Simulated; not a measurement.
A set of 12 reactions (ligand exchange), with CCSD(T)/CBS values in kJ/mol:

| reaction | ΔE |
| --- | --- |
| `[SiH3][CH2][AlH][Br]` + `O[SiH3]` → `[SiH3][O][AlH][Br]` + `C[SiH3]` | -148.6 |
| `F[Si]([SiH3])(Cl)Cl` + `NC(O)(O)F` → `OC(O)(F)N[SiH3]` + `F[SiH](Cl)Cl` | -43.4 |
| `[CH3][Al]([SiH3])[BH]O` + `O[SiH3]` → `[CH3][Al]([SiH3])[O][SiH3]` + `BO` | -211.2 |
| `[CH3][Ta](=[S])([Cl])[Cl]` + HCl → `[S]=[Ta]([Cl])([Cl])[Cl]` + CH₄ | -164.9 |
| `C[SiH2][Te][SiH3]` + `[SH][GaH2]` → `C[SiH2][S][GaH2]` + `[SiH3][TeH]` | 4.2 |
| `[OH][Zr]([F])([F])[Br]` + H–F → `[F][Zr]([F])([F])[Br]` + H₂O | -36.1 |
| `C=CCN[SiH2]Cl` + `N=C=O` → `O=C=N[SiH2]Cl` + `C=CCN` | -19.5 |
| `C=C[SiH2]N[SiH3]` + `CBS` → `CBS[SiH3]` + `C=C[SiH2]N` | 6.5 |
| `C[SiH](N)O[SiH3]` + H₂S → `C[SiH](N)S` + `O[SiH3]` | 64.2 |
| `CBC` + `CCO` → `CBOCC` + CH₄ | -153.9 |
| `OB(O)OB(O)O` + `[CH3][Al]([CH3])[OH]` → `[CH3][Al]([CH3])[O]B(O)O` + `OB(O)O` | -17.3 |
| `BC(C)(C)Cl` + `N=CF` → `BN=CF` + `CC(C)Cl` | -93.7 |

Gas-phase electronic energies from the program, PBE0-D4/def2-TZVP geometries. CCSD(T)/CBS is the MP2 limit (def2-TZVPP, def2-QZVPP) plus CCSD(T) − MP2 in def2-TZVPP, frozen cores. This one scheme is used for every species. DFT in def2-TZVPP. B3LYP here is the variant with VWN-RPA as its local correlation; programs differ in this. Elements past krypton have def2 core potentials. For Br, Ga, Ta, Te, Zr outer-core shells are correlated without core-valence functions, which leaves a few kJ/mol of doubt a bond. Scalar relativity is left out up to krypton. Each species was taken in one conformer, which may not be the lowest. Close contacts that the SMILES don't draw, and that count in the energies: Cl···B 2.09 Å in `BC(C)(C)Cl`.

Give the mean, mean absolute and largest difference (level minus CCSD(T)/CBS, kJ/mol) for: PBE-D4, PBE0-D4, B3LYP-D4, B2PLYP, PBE, r2SCAN, PBE0, B3LYP, SCS-MP2/def2-TZVPP, CCSD/def2-TZVPP, CCSD(T)/def2-TZVPP, MP2/def2-QZVPP, SCS-MP2/def2-QZVPP, CCSD/CBS(def2). (Best estimate.)

The calculation gave: 
| level | mean | mean absolute | largest |
| --- | --- | --- | --- |
| PBE-D4 | 2.7 | 8.9 | 23.3 |
| PBE0-D4 | 1.6 | 6.0 | 16.1 |
| B3LYP-D4 | -2.7 | 4.7 | -14.2 |
| B2PLYP | -4.1 | 4.8 | -11.9 |
| PBE | 1.7 | 9.2 | 22.8 |
| r2SCAN | -2.0 | 3.7 | -10.1 |
| PBE0 | 0.7 | 6.4 | 15.5 |
| B3LYP | -4.2 | 5.4 | -21.0 |
| SCS-MP2/def2-TZVPP | -3.6 | 5.1 | -11.8 |
| CCSD/def2-TZVPP | -0.8 | 3.4 | 6.0 |
| CCSD(T)/def2-TZVPP | -0.1 | 1.6 | 3.4 |
| MP2/def2-QZVPP | -2.7 | 3.9 | -11.6 |
| SCS-MP2/def2-QZVPP | -3.7 | 4.6 | -12.0 |
| CCSD/CBS(def2) | -0.7 | 2.3 | -4.8 |

The largest T1 diagnostic in the set is 0.020, for `[CH3][Ta](=[S])([Cl])[Cl]` (customary mark 0.02).

CCSD(T)/CBS is a level of theory with its own doubt, and the functionals carry their triple-zeta basis error, so these figures describe this set and don't rank the functionals.

Wall times of runs on species here (2 to 15 atoms): PBE0-D4/def2-TZVPP single point (45 runs), 0.15 to 17 s each on 2 to 4 threads, plus one NVIDIA H100 GPU for 3 of the runs; B3LYP-D4/def2-TZVPP single point (45 runs), 0.25 to 16 s each on 2 to 4 threads, plus one NVIDIA H100 GPU for 3 of the runs; PBE0-D4/def2-TZVP relaxation (45 runs), 0.6 s to 3.7 min each on 2 to 4 threads, plus one NVIDIA H100 GPU for 4 of the runs; PBE0-D4/def2-TZVP vibrational analysis (37 runs), 0.8 s to 5.3 min each on 2 to 4 threads, plus one NVIDIA H100 GPU for one of the runs. They ran on various AMD EPYC, Arm Neoverse and Intel Xeon processors (where recorded). Some hosts and some GPUs were shared, and the program was a development build.
